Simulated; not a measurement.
All-electron atom: Cf80+ in [He] 2s2 2p5.75 3s2 3p6 3d0.25 (fractional occupations, a model configuration). Method: Dirac Kohn-Sham, PBE, spin-unpolarised, spherical densities, point nucleus; open shells are shared between the two j in proportion to 2j + 1; computed with a radial shooting solver on a logarithmic mesh with Libxc functionals.

Spin-orbit splittings of the eigenvalues, e(l+1/2) - e(l-1/2), with zeta = 2 splitting/(2l+1) and mean radii in bohr:

\begin{tabular}{lrrrrr}
shell & occ. & splitting (eV) & zeta (eV) & <r> j=l-1/2 & <r> j=l+1/2 \\ \hline
2p & 5.75 & 5364 & 3576 & 0.04064 & 0.05145 \\
3p & 6 & 1437 & 957.9 & 0.1174 & 0.1340 \\
3d & 0.25 & 300.2 & 120.1 & 0.1137 & 0.1186 \\
4p & 0 & 558.9 & 372.6 & 0.2332 & 0.2558 \\
\end{tabular}

Timing: the calculation behind this took 0.07 s (wall time) on one thread (processor not recorded).
